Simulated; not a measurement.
The first iterations of a band of BF3H2O (7 atoms, charge 0, multiplicity 1).

All numbers below come from RKS revPBE-D4/def2-SVP.

```
movable images  : 7
climbing image  : yes
spring          : 5.0 eV/Å²
optimiser       : quadratic models (default)
start path      : through a guess of the saddle point
force threshold : 0.05 eV/Å
iteration limit : 60
end points      : relaxed
```

First end point:

```xyz
7
Properties=species:S:1:pos:R:3
B 0.042 0.033 0.073
F -0.062 0.545 1.336
F 1.195 0.255 -0.593
F -1.110 -0.014 -0.660
O 0.171 -1.763 0.508
H -0.667 -2.139 0.170
H 0.072 -1.770 1.482
```

Last end point:

```xyz
7
Properties=species:S:1:pos:R:3
B 0.046 -0.450 -0.447
F -0.048 -0.014 2.191
F 1.168 0.249 -0.585
F -1.105 0.034 -0.928
O 0.110 -1.700 0.131
H -0.764 -2.133 0.121
H 0.234 -0.839 1.831
```

| iteration | highest image above the first end (eV) | largest band force component (eV/Å) |
| --- | --- | --- |
| 1 | 2.864 | 6.574 |
| 2 | 1.640 | 3.841 |
| 3 | 1.339 | 2.869 |
| 4 | 1.404 | 6.610 |

Q: Does the band converge within its limit, and where does its top end?

A: The forces met the threshold. It ended after 14 iterations with the highest image 0.877 eV above the first end. A vibrational analysis at the climbing image gives one clearly imaginary mode, 800i cm⁻¹: a first-order saddle point. The orbitals stay closed-shell, which can raise the energy where a bond breaks towards radicals; this wasn't checked here.

Time of the run: 3 min on 1 thread of Intel(R) Xeon(R) Platinum 8259CL CPU @ 2.50GHz (Skylake/Cascade Lake) (shared host), peak memory 0.16 GiB.
